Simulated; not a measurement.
Species: S. Configuration: [Ne] 3s2 3p2 4p2 (not the ground configuration).

Calculated with a radial shooting solver on a logarithmic mesh with Libxc functionals: Dirac Kohn-Sham, revPBE, spin-unpolarised, spherical densities, finite nucleus; open shells fill j = l - 1/2 first; Fermi nuclear charge, rms radius 3.2611 fm.

Energy parts (hartree):
total: -398.31789
kinetic: 400.12664
electron-nucleus: -942.85072
Hartree: 169.50782
exchange-correlation: -25.10162

Orbitals (lengths in bohr, moments of r in powers of bohr; r(90%) holds 90 % of the orbital's charge):
orbital  occ.  eigenvalue (hartree)  r(90%)
1s1/2       2             -88.99246   0.173
2s1/2       2              -8.33030   0.749
2p1/2       2              -6.32923   0.733
2p3/2       4              -6.28272   0.736
3s1/2       2              -1.06430    2.36
3p1/2       2              -0.64996    2.72
3p3/2       0              -0.64584    2.73
4p1/2       2              -0.07918    8.66
4p3/2       0              -0.07884    8.67

The highest occupied level is 4p1/2 at -2.155 eV. The configuration is held as typed, so some empty levels lie below it. The density falls to 0.001 e/bohr^3 at r = 5.79 bohr. Summed over all electrons, <r^2> = 94.99 bohr^2, which gives a Langevin (diamagnetic) susceptibility term of -75.2 x 10^-6 cm^3/mol.

Run time: the calculation behind this needed 0.1 s on one thread (processor not recorded).
